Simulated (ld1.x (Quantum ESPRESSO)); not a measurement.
**curium TM: all-electron and pseudo phase curves**

* Element: curium
* Generator: ld1.x (Quantum ESPRESSO) 7.5
* Type: norm-conserving Troullier–Martins (Kleinman–Bylander form)
* Functional: PBE
* Relativity: scalar-relativistic
* Frozen core: [Xe] 4f14 5d10
* Valence charge: 18
* Reference configuration: 5f8 6s2 6p6 6d0 7s2 7p0
* Partial waves: 6s (bound): rc 1.65 bohr; 6p (bound): rc 1.80 bohr; 6d (bound, empty): rc 4.20 bohr; 5f (bound): rc 1.70 bohr
* Local potential: all-electron potential smoothed inside 1.90 bohr (lloc = -1)
* Core correction: none

Occupied shells without a wave of their own: 7s. They enter only through the test configuration that unscreens the potential.

The phase is arctan(r·u′/u) with u = r·R(r), unwrapped; energies in Ry, scanned from -6 to 5 Ry. A pole is an energy at which the radial function vanishes at the test radius. The pseudo phase is shifted by a multiple of π to meet the all-electron one at the reference energy, and phase errors are pseudo minus all-electron; the curves can meet again beyond the range given. Levels narrower than the energy grid can be missing from the lists of poles. n/a: not evaluated, since a narrow level or a reset projector energy made the automatic matching unsafe.

**Question.** For each channel, where are the poles, and over which energies does the pseudopotential scatter like the atom?

**Answer.**

```
channel  radius (bohr)  reference energy (Ry)  poles, all-electron      poles, pseudo  unbroken range about the reference energy with phases within 0.05 rad  phase error 1 Ry above the reference energy (rad)
      s           4.56                  -3.87           0.13, 2.88   0.11, 2.63, 4.22                                                              below 0.9                                             +0.000
      p           4.56                  -1.71           0.87, 3.97         0.85, 3.73                                                                    n/a                                                n/a
      d           4.56                  -0.08           0.13, 2.16         0.13, 2.24                                                              below 0.8                                             +0.109
      f           4.56                  -0.23    -0.22, 1.58, 4.17  -0.22, 1.60, 4.28                                                              below 2.5                                             +0.013
```

Phases in the d channel:

```json
{"E (Ry)": "-6.00", "all-electron": "1.481", "pseudo": "1.481"}
{"E (Ry)": "-5.48", "all-electron": "1.477", "pseudo": "1.477"}
{"E (Ry)": "-4.96", "all-electron": "1.472", "pseudo": "1.472"}
{"E (Ry)": "-4.44", "all-electron": "1.466", "pseudo": "1.466"}
{"E (Ry)": "-3.92", "all-electron": "1.459", "pseudo": "1.459"}
{"E (Ry)": "-3.40", "all-electron": "1.451", "pseudo": "1.451"}
{"E (Ry)": "-2.88", "all-electron": "1.440", "pseudo": "1.440"}
{"E (Ry)": "-2.36", "all-electron": "1.426", "pseudo": "1.426"}
{"E (Ry)": "-1.84", "all-electron": "1.406", "pseudo": "1.406"}
{"E (Ry)": "-1.32", "all-electron": "1.375", "pseudo": "1.375"}
{"E (Ry)": "-0.80", "all-electron": "1.311", "pseudo": "1.311"}
{"E (Ry)": "-0.28", "all-electron": "0.983", "pseudo": "0.983"}
{"E (Ry)": "0.24", "all-electron": "-1.680", "pseudo": "-1.678"}
{"E (Ry)": "0.76", "all-electron": "-2.226", "pseudo": "-2.195"}
{"E (Ry)": "1.28", "all-electron": "-4.366", "pseudo": "-4.331"}
{"E (Ry)": "1.80", "all-electron": "-4.641", "pseudo": "-4.628"}
{"E (Ry)": "2.32", "all-electron": "-4.739", "pseudo": "-4.725"}
{"E (Ry)": "2.84", "all-electron": "-4.827", "pseudo": "-4.803"}
{"E (Ry)": "3.36", "all-electron": "-5.046", "pseudo": "-4.944"}
{"E (Ry)": "3.88", "all-electron": "-7.224", "pseudo": "-6.360"}
{"E (Ry)": "4.40", "all-electron": "-7.705", "pseudo": "-7.655"}
{"E (Ry)": "4.92", "all-electron": "-7.796", "pseudo": "-7.784"}
```

Cost: the run behind this took 2.9 s (wall time) on one thread (processor not recorded).
